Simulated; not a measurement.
Reactions of `[SiH3][BH][GaH2]`.

Computed with an electronic-structure code on PBE0-D4/def2-TZVP structures; ΔE is electronic, products minus reactants. CBS: MP2 limit from def2 TZ/QZ plus the TZ coupled-cluster correction, frozen cores. This one scheme is used for every species. Double bonds are as drawn, so ΔE can hold a change between cis and trans. Elements past krypton have def2 core potentials. For Ga, Sb, Sn outer-core shells are correlated without core-valence functions, which leaves a few kJ/mol of doubt a bond. Scalar relativity is left out up to krypton. Each species was taken in one conformer, which may not be the lowest.

(1) Order these by ΔE at CCSD(T)/CBS, lowest first. (Best estimate.)
A. `[SiH3][BH][GaH2]` + `BO` → `OBB[SiH3]` + `[GaH3]`
B. `[SiH3][BH][GaH2]` + `CO[SiH2]S` → `CO[SiH2]S[SiH3]` + `[BH2][GaH2]`
C. `[SiH3][BH][GaH2]` + H₂O → `OB[SiH3]` + `[GaH3]`
D. `[SiH3][BH][GaH2]` + `[AlH2]/[CH]=[CH]/[SnH3]` → `[AlH2]/[CH]=C/B[SiH3]` + `[GaH2][SnH3]`
E. `[SiH3][BH][GaH2]` + `[OH][SnH2][OH]` → `[OH][SnH2][O][SiH3]` + `[BH2][GaH2]`
F. `[SiH3][BH][GaH2]` + `[NH2][SbH2]` → `[SiH3][NH][SbH2]` + `[BH2][GaH2]`

Largest T1 diagnostic: 0.015, for `[SiH3][BH][GaH2]`.

Results:

(1) C (-31.0 kcal/mol), E (-26.1 kcal/mol), D (-22.2 kcal/mol), B (-17.7 kcal/mol), F (-15.0 kcal/mol), A (+4.6 kcal/mol).

Wall times of runs on species here: PBE0-D4/def2-TZVP vibrational analysis (14 runs), 0.8 s to 3.7 min each. They ran on 2 to 4 threads of various AMD EPYC, Arm Neoverse and Intel Xeon processors (where recorded), plus one NVIDIA H100 GPU for one of the runs. Some shared hosts and GPUs; development build.
